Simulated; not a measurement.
Reaction (atomization): `[CH3][Zn][CH2]Cl` → 2 C• + Cl• + 5 H• + Zn (atom)

Gas-phase electronic energies from the program, PBE0-D4/def2-TZVP geometries. CCSD(T)/CBS is the MP2 limit (def2-TZVPP, def2-QZVPP) plus CCSD(T) − MP2 in def2-TZVPP, frozen cores. This one scheme is used for every species, atoms too. DFT in def2-TZVPP. Open shells (•) are unrestricted, without spin–orbit coupling. Spin–orbit coupling would lower the free atoms: a little for C, Cl. Scalar relativity is left out up to krypton. Each species was taken in one conformer, which may not be the lowest.

`[CH3][Zn][CH2]Cl`:

Cartesian coordinates in Å:
```
C 1.951 0.280 -0.008
Zn 0.035 0.047 0.123
C -1.904 -0.213 0.184
Cl -2.374 -0.836 -1.445
H 2.303 0.033 -1.012
H 2.235 1.313 0.206
H 2.473 -0.367 0.702
H -2.479 0.699 0.343
H -2.240 -0.956 0.907
```

**Question.** What is ΔE at CCSD(T)/CBS? (An estimate is asked.)

**Answer.** The program gave: +684.5 kcal/mol.

**Question.** What do these levels give: PBE0-D4, ωB97X-V, PBE, PBE0, HF/CBS(def2), CCSD/CBS(def2)? (Estimate.)

**Answer.** The calculation gave: PBE0-D4 689.0, ωB97X-V 687.9, PBE 693.6, PBE0 686.0, HF/CBS(def2) 503.9, CCSD/CBS(def2) 674.4 kcal/mol.

Largest T1 diagnostic among the species: 0.017.

The D4 term adds +5.8 kcal/mol with B3LYP and +3.0 kcal/mol with PBE0; it sums over pairs of atoms, weighted by their polarisabilities, and B3LYP, whose exchange is more repulsive, gets the larger term. From PBE to PBE0 (25 % exact exchange), in def2-TZVPP and without D4, ΔE moves by −7.6 kcal/mol: exact exchange takes away binding that semilocal exchange gives to molecules.

B3LYP here is the variant with VWN-RPA as its local correlation; programs differ in this.

For atomizations the MP2-based limit and the directly extrapolated one differ by several kJ/mol either way, and by 10 to 25 for some Ge, Se and Sn compounds, so smaller differences from it don't rank the levels.

Wall-clock times of runs on species here (9 atoms): PBE0-D4/def2-TZVPP single point, 5.5 s; wB97X-V/def2-TZVPP single point, 13 s; PBE0-D4/def2-TZVP relaxation, 33 s. They ran on 4 threads of Arm Neoverse N1. The hosts were shared with other jobs. The program was a development build.
